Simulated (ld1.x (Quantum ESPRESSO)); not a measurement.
## copper (Cu) PAW: all-electron and pseudo phase curves

```
Element                 : copper
Generator               : ld1.x (Quantum ESPRESSO) 7.5
Type                    : PAW
Functional              : PBE
Relativity              : scalar-relativistic
Frozen core             : [Ne] 3s2
Valence charge          : 17
Reference configuration : 3p6 3d10 4s1 4p0
Partial waves           : 4s (bound): rcut 2.45, rcutus 2.60 bohr; 4s channel at 0.6 Ry: rcut 2.45, rcutus 2.60 bohr; 3p (bound): rcut 1.25, rcutus 1.40 bohr; 4p (bound, empty): rcut 1.25, rcutus 1.40 bohr; 3d (bound): rcut 0.70, rcutus 0.85 bohr; 3d channel at 2.3 Ry: rcut 0.70, rcutus 0.85 bohr
Local potential         : all-electron potential smoothed inside 1.05 bohr (lloc = -2)
Core correction         : Bessel-smoothed model core, default radius (core density twice the valence density)
Augmentation charge     : BESSEL, radius 0.55 bohr
```

The phase is arctan(r·u′/u) with u = r·R(r), unwrapped; energies in Ry, scanned from -7 to 5 Ry. A pole is an energy at which the radial function vanishes at the test radius. The pseudo phase is shifted by a multiple of π to meet the all-electron one at the reference energy, and phase errors are pseudo minus all-electron; the curves can meet again beyond the range given. Levels narrower than the energy grid can be missing from the lists of poles.

Question: For each channel, where are the poles, and over which energies does the pseudopotential scatter like the atom?

Answer:

```json
{"channel": "s", "radius (bohr)": "2.86", "reference energy (Ry)": "-0.34", "poles, all-electron": "0.75", "poles, pseudo": "0.75", "unbroken range about the reference energy with phases within 0.05 rad": "below 3.1", "phase error 1 Ry above the reference energy (rad)": "-0.000"}
{"channel": "p", "radius (bohr)": "2.86", "reference energy (Ry)": "-0.05", "poles, all-electron": "-5.31, 1.67", "poles, pseudo": "-5.31, 1.67", "unbroken range about the reference energy with phases within 0.05 rad": "below 4.1", "phase error 1 Ry above the reference energy (rad)": "-0.000"}
{"channel": "d", "radius (bohr)": "2.86", "reference energy (Ry)": "-0.37", "poles, all-electron": "-0.30, 3.38", "poles, pseudo": "-0.31, 3.38", "unbroken range about the reference energy with phases within 0.05 rad": "the whole range", "phase error 1 Ry above the reference energy (rad)": "+0.000"}
```

Note: ghost state, extra bound levels that the all-electron valence spectrum of the same l lacks: s at -4.4 eV. A true bound ghost makes a file unfit for plane-wave use.

Phases in the p channel:

| E (Ry) | all-electron | pseudo |
| --- | --- | --- |
| -7.00 | 1.436 | 1.436 |
| -6.48 | 1.430 | 1.430 |
| -5.96 | 1.424 | 1.424 |
| -5.44 | 1.414 | 1.414 |
| -4.92 | -1.732 | -1.732 |
| -4.40 | -1.742 | -1.742 |
| -3.88 | -1.755 | -1.755 |
| -3.36 | -1.770 | -1.770 |
| -2.84 | -1.789 | -1.789 |
| -2.32 | -1.816 | -1.816 |
| -1.80 | -1.854 | -1.854 |
| -1.28 | -1.917 | -1.917 |
| -0.76 | -2.040 | -2.040 |
| -0.24 | -2.397 | -2.397 |
| 0.28 | -3.709 | -3.709 |
| 0.80 | -4.439 | -4.439 |
| 1.32 | -4.640 | -4.640 |
| 1.84 | -4.740 | -4.741 |
| 2.36 | -4.816 | -4.817 |
| 2.88 | -4.897 | -4.898 |
| 3.40 | -5.019 | -5.025 |
| 3.92 | -5.311 | -5.333 |
| 4.44 | -6.399 | -6.489 |
| 4.96 | -7.353 | -7.383 |

The run behind this needed 5.5 s (wall time) on one thread (processor not recorded).
